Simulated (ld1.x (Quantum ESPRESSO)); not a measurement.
praseodymium (Pr): RRKJ pseudisation with PBEsol, fully relativistic reference atom.

```
Element                 : Pr
Generator               : ld1.x (Quantum ESPRESSO) 7.5
Type                    : norm-conserving RRKJ (Kleinman–Bylander form)
Functional              : PBEsol
Relativity              : fully relativistic
Frozen core             : [Xe] 4f2
Valence charge          : 3
Reference configuration : 5d1 6s2 6p0
Partial waves           : 6s (bound): rc 2.85 bohr; 5d (bound): rc 3.10 bohr; 6p (bound, empty): rc 4.20 bohr
Local potential         : the p channel
Core correction         : a·sin(br)/r model core, default radius (core density twice the valence density)
rho0                    : 0.02
```

Open shells are filled in proportion to 2j + 1 (rel_dist='average').

All-electron outer shells of the reference configuration (PBEsol, scalar-relativistic, ld1.x):

```json
{"shell": "5p", "level (eV)": "-23.97", "outermost node (bohr)": "0.79", "outermost maximum (bohr)": "1.51"}
{"shell": "4f", "level (eV)": "-6.26", "outermost node (bohr)": "–", "outermost maximum (bohr)": "0.68"}
{"shell": "6s", "level (eV)": "-3.83", "outermost node (bohr)": "1.77", "outermost maximum (bohr)": "3.66"}
{"shell": "5d", "level (eV)": "-3.02", "outermost node (bohr)": "0.90", "outermost maximum (bohr)": "2.11"}
{"shell": "6p", "level (eV)": "-1.33", "outermost node (bohr)": "2.11", "outermost maximum (bohr)": "4.82"}
```

(1) Is a potential produced?

Results:

(1) No. ld1.x (Quantum ESPRESSO) 7.5 stopped with "compute_chi: n is too large": the Bessel-function wave could not be built (negative determinant in compute_phi), and the routine for χ then failed on it.

Time and hardware: the run behind this lasted 0.89 s of wall time on one thread (processor not recorded).
